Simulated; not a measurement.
Task: Name a neutral molecule of C, N, O, Sb and H with HOMO–LUMO gap (ωB97M-V/def2-TZVPP) between 9.35 and 9.65 eV and HOMO energy (ωB97M-V/def2-TZVPP) between -8.65 and -8.35 eV (PBE0-D4/def2-TZVP geometry).

Result: `N[CH2][SbH][CH]=O` (9.38 eV, -8.60 eV). Other molecules can fit too; these were computed, each in one conformer that needn't be the lowest.

Wall time of a run on this molecule: PBE0-D4/def2-TZVP relaxation, 58 s. It ran on 4 threads of Arm Neoverse V1. Shared host; development build.
